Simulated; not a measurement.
Reactions of `CNN`.

Isolated molecules relaxed with PBE0-D4/def2-TZVP; ΔE leaves out vibrations. CBS: MP2 limit from def2 TZ/QZ plus the TZ coupled-cluster correction, frozen cores. This one scheme is used for every species, atoms too. Functionals use def2-TZVPP. Open shells (•) are unrestricted, without spin–orbit coupling. Spin–orbit coupling would lower the free atoms: a little for C. Bonds to Ge are less sure, by a few kJ/mol each and by 10 to 20 or more in all where they break to atoms, as the def2 sets lack core-valence functions. Scalar relativity is left out up to krypton. One conformer a species, not always the lowest.

```json
{"reaction": "`CNN` + `N[SiH2][SiH2]N` → `CN[SiH2][SiH2]N` + `NN`", "MP2/CBS(def2) (kJ/mol)": "20", "PBE0-D4 (kJ/mol)": "16", "PBE-D4 (kJ/mol)": "17"}
{"reaction": "`CNN` → `NCN`", "MP2/CBS(def2) (kJ/mol)": "-110", "PBE0-D4 (kJ/mol)": "-101", "PBE-D4 (kJ/mol)": "-98"}
{"reaction": "`CNN` + `[OH][Ge][F]` → `C[O][Ge][F]` + `NN`", "MP2/CBS(def2) (kJ/mol)": "35", "PBE0-D4 (kJ/mol)": "32", "PBE-D4 (kJ/mol)": "31"}
{"reaction": "`CNN` → C• + 6 H• + 2 N•", "MP2/CBS(def2) (kJ/mol)": "3062", "PBE0-D4 (kJ/mol)": "3054", "PBE-D4 (kJ/mol)": "3130"}
{"reaction": "`CNN` → `[CH3]`• + `[NH]N`•", "MP2/CBS(def2) (kJ/mol)": "325", "PBE0-D4 (kJ/mol)": "285", "PBE-D4 (kJ/mol)": "286"}
{"reaction": "`CNN` → `[CH2]` (triplet) + `NN`", "MP2/CBS(def2) (kJ/mol)": "424", "PBE0-D4 (kJ/mol)": "411", "PBE-D4 (kJ/mol)": "421"}
```

Problem. Give the CCSD(T)/CBS values in the same order. (Best estimate.)

Solution. The program gave: 18, -106, 32, 3045, 300, 412 kJ/mol.

Largest T1 diagnostic: 0.021, for `[NH]N`•.

Wall times of runs on species here (3 to 15 atoms): PBE0-D4/def2-TZVPP single point (10 runs), 0.35 to 12 s each on 2 to 4 threads, plus one NVIDIA H100 GPU for one of the runs; CCSD(T)/def2-TZVPP single point (10 runs), 1 s to 2.6 min each on 2 to 4 threads, plus one NVIDIA H100 GPU for one of the runs. They ran on various AMD EPYC, Arm Neoverse and Intel Xeon processors (where recorded). Some hosts and some GPUs were shared with other jobs. The program was a development build.
